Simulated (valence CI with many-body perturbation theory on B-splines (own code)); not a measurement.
**Mc⁴¹⁺: what each term of the Hamiltonian does**

Computed by configuration interaction combined with many-body perturbation theory (CI+MBPT): six valence electrons over a frozen Dirac-Fock core [Xe] 4f14, radial functions for each j: 7 s, 7 p, 8 d, 6 f, 4 g, 1 h, with the one-electron correlation potential Σ1 (screened to all orders), the two-electron term Σ2, the three-electron term Σ3, Breit, model QED; selected single and double excitations, second order for the rest, scaled by the run's own slope (own B-spline code, finite nucleus).

The last digits are not significant, and no measured levels were compared; by estimate large intervals hold to a few tenths of a per cent, small ones and those within an open d or f shell to about a per cent. Among the levels kept, up to 560 cm⁻¹ of a level comes from second order outside the variational space, and about a tenth of that is noise between levels of different J, which matters for small intervals. The list stops below the first excitations out of the core. Only levels of the ground parity were solved; by the run's estimate the other parity begins above the list, which can be wrong where configurations are misplaced. The start configuration was taken from a lighter ion of the sequence.

Each rung adds one term. CI alone is the Dirac-Coulomb CI over the frozen core; QED comes last and gives the full result, which names the levels. Energies are above (5d3/2^4 5d5/2^2) J=4 on the same rung, in eV.

Levels are named by their leading jj configuration (3d3/2^4 stands for four electrons in 3d with j = 3/2), which in mixed levels can hold well under half, so a name can repeat and another be missing. Letters in brackets count levels of one name in rising energy.

| Level | CI alone | + Σ1 | + Σ2 | + Σ3 | + Breit | Full |
| --- | --- | --- | --- | --- | --- | --- |
| (5d3/2^4 5d5/2^2) J=2 | 2.49 | 2.49 | 2.56 | 2.45 | 2.49 | 2.49 |
| (5d3/2^4 5d5/2^2) J=0 | 8.90 | 8.91 | 9.17 | 8.93 | 9.02 | 9.02 |
| (5d3/2^3 5d5/2^3) J=3 [a] | 42.99 | 43.32 | 43.73 | 43.71 | 43.17 | 43.26 |
| (5d3/2^3 5d5/2^3) J=4 [a] | 43.42 | 43.74 | 44.06 | 44.05 | 43.48 | 43.57 |
| (5d3/2^3 5d5/2^3) J=1 [a] | 44.52 | 44.85 | 45.39 | 45.29 | 44.77 | 44.86 |
| (5d3/2^3 5d5/2^3) J=5 | 46.64 | 46.96 | 47.12 | 47.04 | 46.41 | 46.50 |
| (5d3/2^3 5d5/2^3) J=6 | 47.13 | 47.45 | 47.50 | 47.41 | 46.75 | 46.84 |
| (5d3/2^3 5d5/2^3) J=2 [a] | 48.58 | 48.90 | 49.26 | 49.05 | 48.50 | 48.59 |
| (5d3/2^3 5d5/2^3) J=3 [b] | 49.21 | 49.54 | 49.83 | 49.67 | 49.10 | 49.19 |
| (5d3/2^3 5d5/2^3) J=0 | 51.62 | 51.94 | 52.17 | 51.89 | 51.35 | 51.44 |
| (5d3/2^3 5d5/2^3) J=1 [b] | 53.53 | 53.86 | 54.13 | 53.82 | 53.31 | 53.40 |
| (5d3/2^3 5d5/2^3) J=4 [b] | 54.20 | 54.53 | 54.76 | 54.50 | 53.92 | 54.01 |
| (5d3/2^3 5d5/2^3) J=2 [b] | 54.23 | 54.56 | 54.87 | 54.59 | 54.04 | 54.13 |
| (5d3/2^3 5d5/2^3) J=3 [c] | 54.37 | 54.69 | 54.90 | 54.62 | 54.07 | 54.16 |
| (5d3/2^2 5d5/2^4) J=2 [a] | 87.98 | 88.62 | 89.55 | 89.42 | 88.33 | 88.51 |
| (5d3/2^2 5d5/2^4) J=0 [a] | 88.65 | 89.28 | 90.33 | 90.19 | 89.12 | 89.30 |
| (5d3/2^2 5d5/2^4) J=4 [a] | 90.46 | 91.10 | 91.86 | 91.72 | 90.57 | 90.75 |
| (5d3/2^2 5d5/2^4) J=3 [a] | 91.00 | 91.64 | 92.40 | 92.22 | 91.10 | 91.28 |
| (5d3/2^2 5d5/2^4) J=5 | 92.32 | 92.96 | 93.56 | 93.41 | 92.22 | 92.40 |
| (5d3/2^2 5d5/2^4) J=6 | 93.96 | 94.60 | 95.08 | 94.87 | 93.62 | 93.80 |
| (5d3/2^2 5d5/2^4) J=1 | 94.18 | 94.82 | 95.57 | 95.24 | 94.14 | 94.32 |
| (5d3/2^2 5d5/2^4) J=3 [b] | 94.21 | 94.85 | 95.56 | 95.29 | 94.15 | 94.33 |
| (5d3/2^2 5d5/2^4) J=4 [b] | 95.72 | 96.36 | 96.98 | 96.73 | 95.55 | 95.74 |
| (5d3/2^2 5d5/2^4) J=2 [b] | 95.91 | 96.55 | 97.26 | 96.89 | 95.76 | 95.94 |
| (5d3/2^2 5d5/2^4) J=2 [c] | 99.70 | 100.34 | 101.21 | 100.78 | 99.68 | 99.86 |
| (5d3/2^2 5d5/2^4) J=4 [c] | 101.62 | 102.27 | 102.81 | 102.44 | 101.29 | 101.48 |
| (5d3/2^2 5d5/2^4) J=2 [d] | 106.75 | 107.39 | 107.95 | 107.39 | 106.30 | 106.48 |
| (5d3/2^2 5d5/2^4) J=0 [b] | 112.66 | 113.31 | 113.97 | 113.24 | 112.19 | 112.37 |
| (5d3/2 5d5/2^5) J=1 | 135.50 | 136.46 | 138.02 | 137.71 | 136.05 | 136.33 |

Task: How does the ionisation energy move along the ladder, and which term matters most?

Result: CI alone 1539.3, + Σ1 1541.7, + Σ2 1544.8, + Σ3 1544.7, + Breit 1543.9, + QED 1543.9 eV. The largest step is Σ2, 3.1 eV.

Time and hardware: the run behind this took 38 min on one thread of Intel Xeon at 2.3 GHz. The host was shared with other jobs, which can slow a run.
